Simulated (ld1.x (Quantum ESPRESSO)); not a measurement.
gallium (Ga) TM semilocal: all-electron and pseudo phase curves

ld1.x (Quantum ESPRESSO) 7.5 input, shortened:

```
&input
   title='Ga', zed=31., rel=1, dft='PBE', iswitch=3,
   config='[Ar] 3d10 4s2 4p1'
 /
 &inputp
   pseudotype=1, tm=.true., lloc=2,
   nlcc=.true., new_core_ps=.true.
 /
3
3S  1  0   2.00   0.00  0.60  0.60  0.0
3P  2  1   6.00   0.00  0.55  0.55  0.0
3D  3  2  10.00   0.00  0.60  0.60  0.0
 &test
   configts(1)='3s2 3p6 3d10 4s2 4p1'
 /
```

Occupied shells without a wave of their own: 4p, 4s. They enter only through the test configuration that unscreens the potential, and ld1.x also counts them in the model core charge.

The phase is arctan(r·u′/u) with u = r·R(r), unwrapped; energies in Ry, scanned from -13 to 5 Ry. A pole is an energy at which the radial function vanishes at the test radius. The pseudo phase is shifted by a multiple of π to meet the all-electron one at the reference energy, and phase errors are pseudo minus all-electron; the curves can meet again beyond the range given. Levels narrower than the energy grid can be missing from the lists of poles.

Problem. For each channel, where are the poles, and over which energies does the pseudopotential scatter like the atom?

Solution.

| channel | radius (bohr) | reference energy (Ry) | poles, all-electron | poles, pseudo | unbroken range about the reference energy with phases within 0.05 rad | phase error 1 Ry above the reference energy (rad) |
| --- | --- | --- | --- | --- | --- | --- |
| s | 0.65 | -10.89 | none | none | the whole range | -0.000 |
| p | 0.65 | -7.27 | none | none | the whole range | +0.000 |
| d | 0.65 | -1.41 | none | none | the whole range | +0.000 |

ld1.x takes every shell without a wave as core, so the model core holds the 4p, 4s electrons as well and exchange and correlation see them twice. This cancels in the reference configuration, but the file is broken for other ones, and its errors say nothing about a proper core correction.

Phases in the p channel:

| E (Ry) | all-electron | pseudo |
| --- | --- | --- |
| -13.00 | 0.474 | 0.469 |
| -12.52 | 0.414 | 0.410 |
| -12.04 | 0.350 | 0.346 |
| -11.56 | 0.281 | 0.278 |
| -11.08 | 0.208 | 0.205 |
| -10.60 | 0.130 | 0.128 |
| -10.12 | 0.049 | 0.047 |
| -9.64 | -0.036 | -0.037 |
| -9.16 | -0.122 | -0.123 |
| -8.68 | -0.208 | -0.209 |
| -8.20 | -0.294 | -0.294 |
| -7.72 | -0.378 | -0.378 |
| -7.24 | -0.459 | -0.459 |
| -6.76 | -0.536 | -0.536 |
| -6.28 | -0.609 | -0.609 |
| -5.80 | -0.677 | -0.677 |
| -5.32 | -0.741 | -0.741 |
| -4.84 | -0.799 | -0.800 |
| -4.36 | -0.853 | -0.854 |
| -3.88 | -0.903 | -0.904 |
| -3.40 | -0.949 | -0.950 |
| -2.92 | -0.991 | -0.992 |
| -2.44 | -1.029 | -1.031 |
| -1.96 | -1.065 | -1.067 |
| -1.48 | -1.098 | -1.100 |
| -1.00 | -1.128 | -1.131 |
| -0.52 | -1.156 | -1.159 |
| -0.04 | -1.182 | -1.185 |
| 0.44 | -1.206 | -1.209 |
| 0.92 | -1.228 | -1.232 |
| 1.40 | -1.249 | -1.253 |
| 1.88 | -1.268 | -1.272 |
| 2.36 | -1.286 | -1.291 |
| 2.84 | -1.303 | -1.308 |
| 3.32 | -1.319 | -1.324 |
| 3.80 | -1.334 | -1.340 |
| 4.28 | -1.348 | -1.354 |
| 4.76 | -1.362 | -1.368 |

Timing: the calculation behind this took 1.5 s of wall time on one thread (processor not recorded).
